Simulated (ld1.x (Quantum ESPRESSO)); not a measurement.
# What one change does to a pseudopotential (americium, TM semilocal)

- Element: Am (Z = 95)
- Generator: ld1.x (Quantum ESPRESSO) 7.5
- Type: norm-conserving Troullier–Martins (semilocal form)
- Functional: PBE
- Relativity: scalar-relativistic
- Frozen core: [Xe] 4f14 5d10 6s2
- Valence charge: 15
- Reference configuration: 5f7 6p6 6d0.5 7s1.5 7p0
- Partial waves: 7s (bound): rc 3.10 bohr; 6p (bound): rc 2.45 bohr; 5f (bound): rc 1.25 bohr; 6d (bound): rc 3.75 bohr
- Local potential: the d channel
- Core correction: none

All-electron outer shells of the reference configuration (PBE, scalar-relativistic, ld1.x):

```
shell  level (eV)  outermost node (bohr)  outermost maximum (bohr)
   5d     -110.94                   0.41                      0.75
   6s      -50.57                   0.73                      1.26
   6p      -22.63                   0.83                      1.52
   7s       -3.80                   1.66                      3.43
   5f       -2.30                   0.41                      0.96
   6d       -1.08                   1.01                      2.48
   7p       -0.94                   2.15                      5.25
```

Change: wave 6p (bound): rc 2.45 bohr becomes 6p (bound): rc 3.02 bohr.

Cutoffs: the cutoffs (Ry, on a coarse ladder) from which the occupation-weighted sum of valence levels, in a spherical-Bessel basis at the reference potential, stays within 10 and 1 mRy of its value at 400 Ry; they do not see the model core or the augmentation charge, which bear on the density cutoff. Errors are all-electron minus pseudo energies relative to the spin-unpolarised reference configuration.

Problem. How do hardness, ghosts and transferability respond?

Solution. The potential gets neither clearly harder nor softer (140 Ry and 160 Ry → 140 Ry and 160 Ry); of the 6 tests that both files solve, the error grows in 2 and shrinks in 0 by more than 15 % and 0.3 meV (median size 8.9 → 8.6 meV); neither file shows a bound ghost at the reference potential, the only one tested. A semilocal file is local in each channel, so a ghost entry of none says nothing of the separable form that plane-wave codes build from it.

| quantity | base | changed |
| --- | --- | --- |
| cutoff, loose | 140 Ry | 140 Ry |
| cutoff, tight | 160 Ry | 160 Ry |
| bound ghosts | none | none |
| tests counted (converged, no solver errors) | 6 of 7 | 6 of 7 |
| error for 5f7 6p6 6d0 7s2 7p0, meV [ΔE -1.36 eV] | +0.7 | +0.8 |
| error for 5f7 6p6 6d0 7s1 7p0, meV [ΔE 5.04 eV] | -2.5 | -2.4 |
| error for 5f7 6p6 6d0 7s0 7p0, meV [ΔE 16.91 eV] | -15 | -15 |
| error for 5f7 6p6 6d0 7s1.5 7p0, meV [ΔE 1.20 eV] | -0.3 | -0.3 |
| error for 5f6 6p6 6d0 7s0 7p0, meV [ΔE 39.60 eV] | +183 | +231 |
| error for 5f6 6p6 6d1 7s1 7p0, meV [ΔE 8.33 eV] | +41 | +66 |
| s: phases at 4.07 bohr within 0.05 rad from the reference energy up to (Ry; the scan ends near 5) | 1.1 | 1.1 |
| p: phases at 4.07 bohr within 0.05 rad from the reference energy up to (Ry; the scan ends near 5) | -0.1 | -0.2 |
| d: phases at 4.07 bohr within 0.05 rad from the reference energy up to (Ry; the scan ends near 5) | 4.2 | 4.2 |
| f: phases at 4.07 bohr within 0.05 rad from the reference energy up to (Ry; the scan ends near 5) | to the end of the scan | to the end of the scan |

Base: Tests not counted: 5f7 6p6 6d0 7s1 7p1 (an occupied level unbound or not found, printed error -8.0 eV). ld1.x printed “convergence not achieved” for 1 of the counted tests; its residual had stalled under 1e-8, short of the target of 1e-14. Changed file: Tests not counted: 5f7 6p6 6d0 7s1 7p1 (an occupied level unbound or not found, printed error -12.8 eV). ld1.x printed “convergence not achieved” for 2 of the counted tests; their residual had stalled under 1e-8, short of the target of 1e-14.

The phases are scanned on a grid, which can step over a narrow ghost, so a range of agreement may be shorter than given.

Timing: of two timed runs behind this, the shorter took 5.2 s of wall time and the longer 7.9 s, on one thread (processor not recorded).
